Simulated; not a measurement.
Reaction (formal exchange of groups at the Sn–C bond): `[SiH3]B[CH2][SnH3]` + `N=CCO` → `N=C[CH2][SnH3]` + `OCB[SiH3]`

Program: an electronic-structure code. Geometries: PBE0-D4/def2-TZVP. ΔE: electronic, gas phase. CCSD(T)/CBS is the MP2 limit (def2-TZVPP, def2-QZVPP) plus CCSD(T) − MP2 in def2-TZVPP, frozen cores. DFT in def2-TZVPP. Elements past krypton have def2 core potentials. For Sn outer-core shells are correlated without core-valence functions, which leaves a few kJ/mol of doubt a bond. One conformer a species, not always the lowest.

`[SiH3]B[CH2][SnH3]`:

Cartesian coordinates in Å:
```
Si 0.512 -0.684 -1.910
B 0.371 -0.987 0.079
C -0.878 -0.648 0.858
Sn -0.145 1.403 1.280
H 1.823 -0.114 -2.330
H 0.353 -1.992 -2.613
H -0.559 0.224 -2.421
H 1.331 -1.397 0.677
H -1.028 -1.065 1.854
H -1.818 -0.468 0.336
H 1.328 1.753 0.496
H 0.063 1.507 2.967
H -1.353 2.466 0.727
```

`N=CCO`:

```xyz
9

N    -1.296   -0.597   -0.274
C    -0.050   -0.552   -0.469
C     0.754    0.470    0.266
O    -0.032    1.259    1.097
H    -1.755   -1.323   -0.817
H     0.497   -1.217   -1.148
H     1.533   -0.055    0.841
H     1.286    1.087   -0.476
H    -0.938    0.929    0.982
```

`N=C[CH2][SnH3]`:

Z-matrix (Å, degrees):
```
C
C 1 1.476
Sn 1 2.167 2 109.9
H 1 1.091 2 111.8 3 118.2
H 1 1.090 2 110.9 3 -118.3
N 2 1.268 1 122.1 3 98.4
H 2 1.100 1 115.3 3 -80.1
H 3 1.703 1 109.0 2 -68.0
H 3 1.708 1 109.0 2 52.1
H 3 1.708 1 108.9 2 171.4
H 6 1.018 2 110.9 1 -178.5
```

`OCB[SiH3]`:

Cartesian coordinates in Å:
```
O -0.416 -1.434 -1.992
C -0.583 -0.773 -0.757
B 0.604 0.126 -0.337
Si 0.558 1.151 1.399
H -1.197 -1.964 -2.169
H -0.756 -1.484 0.075
H -1.488 -0.135 -0.744
H 1.566 0.218 -1.044
H -0.700 0.959 2.176
H 0.714 2.609 1.131
H 1.699 0.728 2.262
```

| level | ΔE (kJ/mol) |
| --- | --- |
| ωB97M-V | 57.6 |
| MP2/def2-QZVPP | 64.0 |

What does CCSD(T)/CBS give? (An estimate is asked.)

The program gave: +60.7 kJ/mol. The listed levels differ from it by -3.1, 3.3 kJ/mol.

Largest T1 diagnostic among the species: 0.013.

The D4 term adds +5.9 kJ/mol with B3LYP and +3.1 kJ/mol with PBE0; it sums over pairs of atoms, weighted by their polarisabilities, and B3LYP, whose exchange is more repulsive, gets the larger term. In def2-TZVPP, CCSD(T) changes the Hartree–Fock value by +22.4 kJ/mol (the triples alone add +4.4 kJ/mol) and MP2 changes it by +26.3 kJ/mol.

B3LYP here is the variant with VWN-RPA as its local correlation; programs differ in this.

CCSD(T)/CBS has its own doubt, a few kJ/mol and more with outer-core shells, so smaller differences from it don't rank the levels.

Wall-clock times of runs on species here (9 to 13 atoms): PBE0-D4/def2-TZVPP single point (4 runs), 2.5 to 3.9 s each; wB97M-V/def2-TZVPP single point (4 runs), 10 to 17 s each; B97M-V/def2-TZVPP single point (3 runs), 9.5 to 14 s each; PBE0-D4/def2-TZVP relaxation (4 runs), 21 to 94 s each; CCSD(T)/def2-TZVPP single point (4 runs), 70 s to 8.7 min each; PBE0-D4/def2-TZVP vibrational analysis (3 runs), 1.7 to 3.9 min each. They ran on 2 to 4 threads of Arm Neoverse V1 or Intel Xeon Platinum 8488C (where recorded). Some hosts were shared, so the times are rough. The program was a development build.
